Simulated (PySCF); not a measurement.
Input for PySCF:
```python
from pyscf import gto, scf, dft

mol = gto.M(
    atom='''
Si   -0.461647   -0.443063   -0.156812
O    -0.675625   -0.715077    1.441378
O    -1.658287    0.490856   -0.767709
Si    1.624447    0.506013   -0.203813
H    -0.752190   -1.654569   -0.920000
H    -1.494237   -1.062413    1.787602
H    -1.783294    1.399971   -0.512034
H     1.679607    1.861661    0.369444
H     2.626537   -0.284262    0.514895
H     2.115669    0.652085   -1.580522
''',
    basis='def2-svpd',
    charge=0,
    spin=0,
    verbose=4,
    max_memory=1800,
)

mf = dft.RKS(mol)
mf.xc = 'pbe0'
mf = mf.density_fit(auxbasis='def2-universal-jkfit')
mf.kernel()
```

Question: Predict the Mulliken (on the basis functions themselves) charges in atom order from DF-PBE0/def2-SVPD run with PySCF.

Answer: Si1 1.03, O2 -0.55, O3 -0.66, Si4 -0.77, H5 0.06, H6 0.12, H7 0.17, H8 0.19, H9 0.21, H10 0.21

Question: Estimate the number of basis functions that DF-PBE0/def2-SVPD returns for this input.

Answer: 142

Question: What dipole moment does DF-PBE0/def2-SVPD give?

Answer: 1.21 D
